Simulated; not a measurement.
A set of 12 reactions (bond dissociation), with CCSD(T)/CBS values in kJ/mol:

| reaction | ΔE |
| --- | --- |
| `F[SiH2][O][GeH3]` → F• + `[SiH2][O][GeH3]`• | 684.2 |
| `CO[SiH2]C` → `[CH3]`• + `CO[SiH2]`• | 402.4 |
| `CN[SiH](C)N` → `C[NH]`• + `C[SiH]N`• | 450.3 |
| `[SiH3][Se][GeH3]` → `[GeH3][Se]`• + `[SiH3]`• | 354.9 |
| `CO[SiH2][GeH3]` → `C[O]`• + `[SiH2][GeH3]`• | 475.1 |
| `CS(C)(=O)=O` → `[CH3]`• + `C[S](=O)=O`• | 326.7 |
| `C[O][In]([SH])[O]C(C)C` → `C[O][In][SH]`• + `CC(C)[O]`• | 338.4 |
| `C[SiH](O)O[SiH2]O` → `[O][SiH2]O`• + `C[SiH]O`• | 606.2 |
| `O=C=[N][Ge]([F])([F])[F]` → `[F][Ge]([F])[F]`• + `[N]=C=O`• | 446.8 |
| `O[BH][GeH3]` → `[BH]O`• + `[GeH3]`• | 354.4 |
| `[Cl][Nb]([Cl])([Cl])([Cl])[Cl]` → Cl• + `[Cl][Nb]([Cl])([Cl])[Cl]`• | 286.6 |
| `C#COC` → `[CH3]`• + `C#C[O]`• | 237.8 |

Isolated molecules relaxed with PBE0-D4/def2-TZVP; ΔE leaves out vibrations. CCSD(T)/CBS adds triple-zeta CCSD(T) − MP2 to the extrapolated MP2 energy (def2 sets, frozen cores). Small cases extrapolate CCSD(T) itself. DFT in def2-TZVPP. B3LYP here is the variant with VWN-RPA as its local correlation; programs differ in this. No spin–orbit coupling; open shells (•) take unrestricted orbitals. Spin–orbit coupling would lower the free atoms: a little for Cl, F. def2 core potentials past Kr. For Ge, In, Nb, Se outer-core shells are correlated without core-valence functions, so the limit isn't a true one: a few kJ/mol of doubt a bond, and 10 to 20 or more in all where bonds break to atoms. Scalar relativity is left out up to krypton. Each species was taken in one conformer, which may not be the lowest.

(1) Give the mean, mean absolute and largest difference (level minus CCSD(T)/CBS, kJ/mol) for: PBE0-D4, B3LYP-D4, B2PLYP, PBE, r2SCAN, PBE0, B3LYP, SCS-MP2/def2-TZVPP, HF/def2-QZVPP, MP2/def2-QZVPP, SCS-MP2/def2-QZVPP, HF/CBS(def2), MP2/CBS(def2), CCSD/CBS(def2). (Estimate.)

The largest T1 diagnostic in the set is 0.026, for `[N]=C=O`• (customary mark 0.045).

CCSD(T)/CBS is a level of theory with its own doubt, and the functionals carry their triple-zeta basis error, so these figures describe this set and don't rank the functionals.

Answers

(1) The calculation gave: 
```csv
level,mean,mean absolute,largest
PBE0-D4,-25.6,25.7,-50.7
B3LYP-D4,-32.0,32.0,-61.2
B2PLYP,-24.3,24.3,-45.0
PBE,-35.0,40.6,-69.4
r2SCAN,-36.7,41.2,-62.3
PBE0,-32.9,32.9,-63.5
B3LYP,-45.1,45.1,-82.9
SCS-MP2/def2-TZVPP,5.9,9.5,29.5
HF/def2-QZVPP,-134.0,134.0,-209.9
MP2/def2-QZVPP,25.2,25.9,55.4
SCS-MP2/def2-QZVPP,14.8,15.3,36.7
HF/CBS(def2),-133.9,133.9,-209.4
MP2/CBS(def2),31.1,31.1,59.0
CCSD/CBS(def2),-10.8,10.8,-39.9
```

Wall-clock times of runs on species here (3 to 19 atoms): PBE0-D4/def2-TZVPP single point (32 runs), 0.35 to 61 s each on 2 to 4 threads, plus one NVIDIA H100 GPU for 2 of the runs; MP2/def2-QZVPP single point (23 runs), 3.1 to 51 s each on 2 to 4 threads, plus one NVIDIA H100 GPU for 4 of the runs; CCSD(T)/def2-QZVPP single point (9 runs), 8.5 to 97 s each on 2 threads, plus one NVIDIA H100 GPU for 3 of the runs; PBE0-D4/def2-TZVP vibrational analysis (27 runs), 3.1 s to 2.8 min each on 2 to 4 threads, plus one NVIDIA H100 GPU for 2 of the runs. They ran on various AMD EPYC, Arm Neoverse and Intel Xeon processors (where recorded). Some hosts and some GPUs were shared, so the times are rough. The program was a development build.
